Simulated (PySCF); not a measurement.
Molecule: SMILES Brc1ccco1, C4H3BrO.

Geometry:
```
atom   x (Å)   y (Å)   z (Å)
 Br1   2.051  -2.169  -0.114
  C2   0.761  -0.843  -0.049
  C3   0.861   0.506   0.120
  C4  -0.486   0.988   0.084
  C5  -1.276  -0.105  -0.102
  O6  -0.519  -1.224  -0.184
  H7   1.776   1.077   0.253
  H8  -0.818   2.019   0.185
  H9  -2.349  -0.249  -0.194
```

Geometry PBE0-D3(BJ)/def2-SVP throughout; GIAO in PySCF 2.14.0 with density-fitted response routines, gas phase, one conformer, non-relativistic; equivalent atoms averaged; basis pcSseg-2.

(1) How do the shifts δ (against HBr, TMS, H2O at the same level) depend on the functional? (ppm; last column core-seconds on shared hosts with different chips, so compare them loosely)

(2) Which nucleus moves most, in ppm?

Answers

(1) 
```
functional                    kind    Br1     C5     C2     C3     C4     O6    H9    H8    H7  core-s
        HF            Hartree–Fock  357.6  152.7  151.1  121.3  119.8  281.9  7.59  6.67  6.63      29
       LDA                     LDA  565.0  153.6  151.4  122.7  124.6  337.7  7.43  6.68  6.46      49
       PBE                     GGA  518.8  148.6  146.2  118.6  119.6  326.3  7.46  6.60  6.40      55
      BLYP                     GGA  523.2  149.0  148.5  118.9  119.7  326.8  7.43  6.55  6.35      60
      BP86                     GGA  517.8  148.4  146.3  118.5  119.5  323.5  7.45  6.58  6.38      66
      OPBE                     GGA  494.2  143.4  139.5  114.5  115.5  313.9  7.53  6.62  6.41      64
       KT2                     GGA  508.6  142.4  137.6  111.5  112.0  311.8  7.54  6.55  6.34      81
       KT3                     GGA  493.7  140.5  136.5  110.7  110.9  307.0  7.54  6.53  6.32      81
     B97-D                     GGA  505.6  144.9  143.6  115.3  116.2  313.7  7.46  6.55  6.34      81
     B3LYP           global hybrid  491.9  151.7  150.7  121.2  121.6  321.0  7.48  6.62  6.45      65
      PBE0           global hybrid  477.1  151.5  148.6  121.0  121.4  318.7  7.53  6.67  6.51      43
  mPW1PW91           global hybrid  476.7  151.8  149.2  121.4  121.7  318.1  7.52  6.66  6.50      67
      WP04           global hybrid  506.5  152.8  152.8  123.1  122.6  307.2  7.35  6.44  6.32      39
     B97-2           global hybrid  473.0  148.6  146.2  118.5  118.9  311.9  7.51  6.62  6.46      37
 BHandHLYP           global hybrid  445.0  153.8  152.4  122.8  122.4  309.6  7.55  6.67  6.56      37
 CAM-B3LYP  range-separated hybrid  481.9  155.1  153.7  124.0  124.0  318.8  7.52  6.68  6.56      52
   wB97X-D  range-separated hybrid  469.8  153.3  150.8  122.9  122.9  314.6  7.52  6.67  6.56      51
   LC-wPBE  range-separated hybrid  459.2  158.1  154.4  126.9  126.7  311.7  7.54  6.73  6.64      65
```

(2) Br1 (bromine bonded to C): from 357.6 ppm with HF to 565.0 ppm with LDA. The smallest spread is 0.24 ppm, at H9. Proton shifts span only some 12 ppm, so a few tenths of a ppm matter as much there as several ppm in carbon.

Relativistic effects, spin–orbit coupling among them, are left out; they matter for Br and for the light atoms bonded to it.

Hardware used for the timed runs behind this: one thread of Arm Neoverse V1 or Intel Xeon 6975P-C (where recorded). Some machines were shared with other jobs.
